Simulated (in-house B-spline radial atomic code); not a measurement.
# Binding energies in Og

NIST's tabulated ground configuration is [Rn] 5f14 6d10 7s2 7p6; each binding energy is the energy of the ion with one electron taken from that subshell, relaxed, less that of the parent. Method: Dirac-Hartree-Fock, average of configuration, Fermi nucleus of rms radius 6.13519 fm. Calculated with a B-spline radial code for spherical atoms. Energies include first-order Breit, QED and recoil terms.

```json
{"subshell": "3s", "X-ray name": "M1", "binding energy (eV)": "12705.6", "-ε (eV)": "12821.6", "relaxation (eV)": "49.2"}
{"subshell": "3p1/2", "X-ray name": "M2", "binding energy (eV)": "12166.9", "-ε (eV)": "12292.1", "relaxation (eV)": "52.0"}
{"subshell": "3p3/2", "X-ray name": "M3", "binding energy (eV)": "8588.8", "-ε (eV)": "8662.3", "relaxation (eV)": "43.7"}
{"subshell": "3d3/2", "X-ray name": "M4", "binding energy (eV)": "7728.8", "-ε (eV)": "7800.2", "relaxation (eV)": "48.6"}
{"subshell": "3d5/2", "X-ray name": "M5", "binding energy (eV)": "7167.2", "-ε (eV)": "7229.4", "relaxation (eV)": "46.4"}
{"subshell": "4s", "X-ray name": "N1", "binding energy (eV)": "3791.4", "-ε (eV)": "3836.1", "relaxation (eV)": "26.3"}
{"subshell": "4p1/2", "X-ray name": "N2", "binding energy (eV)": "3518.7", "-ε (eV)": "3565.2", "relaxation (eV)": "27.0"}
{"subshell": "4p3/2", "X-ray name": "N3", "binding energy (eV)": "2474.6", "-ε (eV)": "2504.1", "relaxation (eV)": "22.7"}
{"subshell": "4d5/2", "X-ray name": "N5", "binding energy (eV)": "1889.3", "-ε (eV)": "1914.3", "relaxation (eV)": "22.5"}
{"subshell": "4f5/2", "X-ray name": "N6", "binding energy (eV)": "1330", "-ε (eV)": "1354.9", "relaxation (eV)": "24.5"}
{"subshell": "4f7/2", "X-ray name": "N7", "binding energy (eV)": "1283.8", "-ε (eV)": "1307.3", "relaxation (eV)": "23.9"}
{"subshell": "5s", "X-ray name": "O1", "binding energy (eV)": "1066.8", "-ε (eV)": "1085.3", "relaxation (eV)": "13.4"}
{"subshell": "5p1/2", "X-ray name": "O2", "binding energy (eV)": "938.9", "-ε (eV)": "957.4", "relaxation (eV)": "13.3"}
{"subshell": "5p3/2", "X-ray name": "O3", "binding energy (eV)": "631.6", "-ε (eV)": "643.9", "relaxation (eV)": "10.9"}
{"subshell": "5d3/2", "X-ray name": "O4", "binding energy (eV)": "442.4", "-ε (eV)": "453.4", "relaxation (eV)": "10.4"}
{"subshell": "5d5/2", "X-ray name": "O5", "binding energy (eV)": "400", "-ε (eV)": "410.1", "relaxation (eV)": "9.9"}
{"subshell": "6s", "X-ray name": "P1", "binding energy (eV)": "237.5", "-ε (eV)": "244.5", "relaxation (eV)": "5.8"}
{"subshell": "6p1/2", "X-ray name": "P2", "binding energy (eV)": "185.9", "-ε (eV)": "192.6", "relaxation (eV)": "5.5"}
{"subshell": "5f5/2", "X-ray name": "-", "binding energy (eV)": "168.6", "-ε (eV)": "177.2", "relaxation (eV)": "9.0"}
{"subshell": "5f7/2", "X-ray name": "-", "binding energy (eV)": "158.9", "-ε (eV)": "167.1", "relaxation (eV)": "8.8"}
{"subshell": "6p3/2", "X-ray name": "P3", "binding energy (eV)": "110.5", "-ε (eV)": "114.7", "relaxation (eV)": "4.0"}
{"subshell": "6d3/2", "X-ray name": "-", "binding energy (eV)": "44.75", "-ε (eV)": "48.00", "relaxation (eV)": "3.29"}
{"subshell": "6d5/2", "X-ray name": "-", "binding energy (eV)": "37.74", "-ε (eV)": "40.62", "relaxation (eV)": "2.99"}
{"subshell": "7s", "X-ray name": "-", "binding energy (eV)": "33.68", "-ε (eV)": "35.29", "relaxation (eV)": "1.43"}
{"subshell": "7p1/2", "X-ray name": "-", "binding energy (eV)": "18.69", "-ε (eV)": "20.12", "relaxation (eV)": "1.30"}
{"subshell": "7p3/2", "X-ray name": "-", "binding energy (eV)": "7.81", "-ε (eV)": "8.32", "relaxation (eV)": "0.51"}
```

Relaxation = -ε minus the binding energy without Breit, QED and recoil terms.

Emission lines follow as differences of binding energies, with λ = 12398.42 eV·Å / E:

| line | holes | energy (eV) | wavelength (Å) |
| --- | --- | --- | --- |
| M5-N7 | 3d5/2 → 4f7/2 | 5883.4 | 2.1074 |
| M4-N6 | 3d3/2 → 4f5/2 | 6398.8 | 1.9376 |

Question: What does it cost to remove both a 4f5/2 and a 6d3/2 electron?

Answer: 1390 eV, which is 15.23 eV more than the two single binding energies together.

Question: What does it cost to remove both a 5p3/2 and a 6d5/2 electron?

Answer: 683.75 eV, which is 14.44 eV more than the two single binding energies together.

Question: What does it cost to remove both a 4f5/2 and a 7p1/2 electron?

Answer: 1359.6 eV, which is 10.85 eV more than the two single binding energies together.

Cost: 37 timed runs behind this took 2.9 to 3.4 s of wall time each (median 3 s), on one thread (processor not recorded).
